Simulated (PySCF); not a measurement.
Ligand exchange on a metal centre used in film growth or etching (W OH-CH3). All species are isolated molecules in the gas phase. One relaxed conformer stands for each flexible species; it need not be the lowest.

All values below come from TPSSh-D3(BJ)/def2-TZVP // BP86-D3(BJ)/def2-SVP in PySCF 2.14.0. 

```
species                                     LUMO (eV)  coordination number  HOMO (eV)
------------------------------------------  ---------  -------------------  ---------
0 of 6 OH replaced by CH3 ([W(OH)6])                …                    6      -7.89
1 of 6 OH replaced by CH3 ([W(OH)5(CH3)])       -2.85                    6      -7.21
2 of 6 OH replaced by CH3 ([W(OH)4(CH3)2])          …                    6      -6.83
5 of 6 OH replaced by CH3 ([W(OH)(CH3)5])       -2.43                    …      -6.54
```

Complete the blanks.


- 0 of 6 OH replaced by CH3 ([W(OH)6]), LUMO (eV): -3.18
- 2 of 6 OH replaced by CH3 ([W(OH)4(CH3)2]), LUMO (eV): -2.57
- 5 of 6 OH replaced by CH3 ([W(OH)(CH3)5]), coordination number: 6
